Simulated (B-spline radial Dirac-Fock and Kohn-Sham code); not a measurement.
**Electron momentum distribution of At⁴⁴⁺: Compton profiles**

System: astatine as At⁴⁴⁺ in the configuration [Kr] 4d5.

Level of theory: the impulse approximation on Dirac-Fock orbitals of the configuration average with a finite nucleus; a radial B-spline solver. pz is in atomic units of momentum; subshell profiles are per electron, for a selection of subshells; open shells are spread over both j values by their weights.

```csv
pz,J total,J 2s1/2,J 4p1/2,J 4d3/2,J 4d5/2
0,1.775,0.0299,0.0726,0.0562,0.0572
0.5,1.770,0.0298,0.0726,0.0562,0.0572
0.6,1.768,0.0298,0.0726,0.0562,0.0572
0.8,1.762,0.0298,0.0726,0.0562,0.0572
1,1.755,0.0298,0.0725,0.0562,0.0572
1.2,1.746,0.0297,0.0724,0.0562,0.0572
1.4,1.736,0.0297,0.0723,0.0562,0.0572
1.6,1.723,0.0296,0.0720,0.0562,0.0572
1.8,1.710,0.0295,0.0717,0.0562,0.0572
2,1.694,0.0294,0.0712,0.0562,0.0571
2.5,1.648,0.0292,0.0694,0.0560,0.0570
3,1.592,0.0289,0.0665,0.0557,0.0566
4,1.456,0.0282,0.0575,0.0539,0.0546
5,1.299,0.0272,0.0453,0.0498,0.0502
7,0.9931,0.0249,0.0214,0.0350,0.0345
10,0.6825,0.0207,0.00715,0.0125,0.0118
15,0.4115,0.0134,0.00564,0.00317,0.00328
20,0.2503,0.00752,0.00216,0.00289,0.00294
30,0.1035,0.00190,0.000396,0.000977,0.000902
40,0.04984,0.000791,0.000354,0.000235,0.000201
60,0.01623,0.000689,0.000125,1.74e-05,1.30e-05
100,0.003610,0.000273,1.32e-05,< 1e-6,< 1e-6
```

J(0) = 1.775. The 4p3/2 subshell gives the largest part, 17 %.

Mean momentum ⟨p⟩ by subshell (a.u.): 1s1/2 96.3, 2s1/2 34.3, 2p1/2 44.9, 2p3/2 37.7, 3s1/2 17.5, 3p1/2 20.8, 3p3/2 18.7, 3d3/2 22.3, 3d5/2 21.7, 4s1/2 10.4, 4p1/2 11.7, 4p3/2 10.9, 4d3/2 12.3, 4d5/2 12.1.

Values without a named source are computed, but for edge energies of neutral atoms, which are taken from tables.
